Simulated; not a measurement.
Reactions of C₂H₉ClSi₂, SMILES `[SiH3]CC[SiH2]Cl`.

Computed with an electronic-structure code on PBE0-D4/def2-TZVP structures; ΔE is electronic, products minus reactants. CBS: MP2 limit from def2 TZ/QZ plus the TZ coupled-cluster correction, frozen cores. This one scheme is used for every species, atoms too. Open shells (•) are unrestricted, without spin–orbit coupling. Spin–orbit coupling would lower the free atoms: a little for C, Cl, Si. Elements past krypton have def2 core potentials. For I outer-core shells are correlated without core-valence functions, so the limit isn't a true one: a few kJ/mol of doubt a bond, and 10 to 20 or more in all where bonds break to atoms. One conformer a species, not always the lowest. Close contacts that the SMILES don't draw, and that count in the energies: I···B 2.50 Å in `BCI`.

Order these by ΔE at CCSD(T)/CBS, lowest first. (Estimate.)
A. `[SiH3]CC[SiH2]Cl` + H–F → `FCC[SiH2]Cl` + SiH₄
B. `[SiH3]CC[SiH2]Cl` → `C[SiH2]C[SiH2]Cl`
C. `[SiH3]CC[SiH2]Cl` + H₂O → `O[SiH2]CC[SiH3]` + HCl
D. `[SiH3]CC[SiH2]Cl` → 2 C• + Cl• + 9 H• + 2 Si•
E. `[SiH3]CC[SiH2]Cl` + H₂ → `[SiH3]CC[SiH3]` + HCl
F. `[SiH3]CC[SiH2]Cl` + `BCI` → `Cl[SiH2]CI` + `BCC[SiH3]`

B (-0.71 eV), C (+0.13 eV), F (+0.30 eV), A (+0.73 eV), E (+0.83 eV), D (+49.72 eV).

Largest T1 diagnostic: 0.012, for Si•.

Wall times of runs on species here: PBE0-D4/def2-TZVP relaxation (13 runs), 0.15 to 62 s each. They ran on 2 to 4 threads of various AMD EPYC, Arm Neoverse and Intel Xeon processors (where recorded), plus one NVIDIA H100 GPU for 3 of the runs. Some shared hosts and GPUs; development build.
